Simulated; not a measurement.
Reactions of C3H10OSi (`CCO[SiH2]C`).

Computed with an electronic-structure code on PBE0-D4/def2-TZVP structures; ΔE is electronic, products minus reactants. CCSD(T)/CBS is the MP2 limit (def2-TZVPP, def2-QZVPP) plus CCSD(T) − MP2 in def2-TZVPP, frozen cores. This one scheme is used for every species, atoms too. For atomizations the MP2-based limit and the directly extrapolated one differ by several kJ/mol either way, and by 10 to 25 for some Ge, Se and Sn compounds, so smaller differences from it don't rank the levels. Functionals use def2-TZVPP. B3LYP here is the variant with VWN-RPA as its local correlation; programs differ in this. Open shells (•) are unrestricted, without spin–orbit coupling. Spin–orbit coupling would lower the free atoms: a little for C, O, Si. For Ga outer-core shells are correlated without core-valence functions, so the limit isn't a true one: a few kJ/mol of doubt a bond, and 10 to 20 or more in all where bonds break to atoms. Scalar relativity is left out up to krypton. Each species was taken in one conformer, which may not be the lowest.

```
                                                  reaction  PBE-D4 (kcal/mol)  B3LYP-D4 (kcal/mol)  B2PLYP (kcal/mol)
                    `CCO[SiH2]C` → 3 C• + 10 H• + O• + Si•             1360.1               1347.9             1334.6
             `CCO[SiH2]C` + `C=N` → `C[SiH2]C=N` + ethanol               22.2                 26.0               26.3
                   `CCO[SiH2]C` + H₂ → `C[SiH3]` + ethanol               16.4                 18.6               17.7
                     `CCO[SiH2]C` + H₂ → `CCO[SiH3]` + CH₄               -3.8                 -5.1               -5.9
     `CCO[SiH2]C` + `B[SiH2]O` → `B[SiH2]OCC` + `C[SiH2]O`                0.3                  0.4                0.4
`CCO[SiH2]C` + `[SH][GaH2]` → `C[SiH2][S][GaH2]` + ethanol                4.7                  8.1                9.0
                      `CCO[SiH2]C` → `C[SiH2]O` + ethylene               18.7                 16.4               15.0
         `CCO[SiH2]C` + `FCCl` → `C[SiH2]C(F)Cl` + ethanol               23.2                 26.6               27.7
                   `CCO[SiH2]C` → `C[SiH3]` + acetaldehyde               39.0                 40.1               39.4
            `CCO[SiH2]C` → `CCO[SiH3]` + `[CH2]` (triplet)              117.5                114.0              113.5
```

Task: Give the CCSD(T)/CBS values in the same order. (An estimate is asked.)

Result: The calculation gave: 1349.0, 25.7, 18.6, -4.3, 0.3, 7.0, 15.9, 26.4, 43.0, 115.9 kcal/mol.

Largest T1 diagnostic: 0.014, for `CC=O`.

Wall-clock times of runs on species here (2 to 15 atoms): PBE-D4/def2-TZVPP single point (18 runs), 0.1 to 4.2 s each on 2 to 4 threads; B3LYP-D4/def2-TZVPP single point (18 runs), 0.1 to 9 s each on 2 to 4 threads; PBE0-D4/def2-TZVP relaxation (17 runs), 0.15 to 59 s each on 2 to 4 threads, plus one NVIDIA H100 GPU for one of the runs; PBE0-D4/def2-TZVP vibrational analysis (17 runs), 0.15 s to 3.8 min each on 2 to 4 threads, plus one NVIDIA H100 GPU for one of the runs. They ran on various AMD EPYC and Arm Neoverse processors (where recorded). Some hosts and some GPUs were shared with other jobs. The program was a development build.
